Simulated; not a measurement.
Mean bond length (Å) of eight silicon and germanium compounds: PBE-D3(BJ) beside PBE0-D3(BJ), computed with an electronic-structure code for isolated molecules in the bases named; differences from unrounded values. The eight are the first of their class met in an unordered collection, after screening for sound electronic states; none was chosen by its value. Each level has its own optimised geometry.

| molecule | basis | PBE0-D3(BJ) | PBE-D3(BJ) | difference |
|---|---|---|---|---|
| CH₆FNO₂Si, SMILES CO[Si](N)(O)F | def2-SVP | 1.300 | 1.313 | 0.012 |
| C₄H₆Si, SMILES C#C[SiH2]C=C | def2-SVP | 1.361 | 1.370 | 0.009 |
| C3H9FSi, SMILES F[Si@@H](C)CC | def2-SVP | 1.324 | 1.333 | 0.010 |
| C4H7NSi, SMILES C1=C[SiH2]C=NC1 | def2-SVP | 1.370 | 1.380 | 0.010 |
| Si(H)(F)(Br)(Me) (CH₄BrFSi), SMILES F[SiH](C)Br | def2-SVP | 1.497 | 1.508 | 0.012 |
| CH6ClFSi3, SMILES F[Si@@]1(C[SiH2][SiH2]1)Cl | def2-SVP | 1.698 | 1.709 | 0.012 |
| SiCl₂Br₂, SMILES [Si](Cl)(Br)(Br)Cl | def2-SVP | 2.118 | 2.136 | 0.018 |
| C2H9PSi, SMILES C[SiH](C)P | def2-SVP | 1.417 | 1.427 | 0.010 |

PBE-D3(BJ) lies below PBE0-D3(BJ) in 0 and above it in 8 of the eight; the mean signed difference is 0.012 and the largest 0.018 Å.
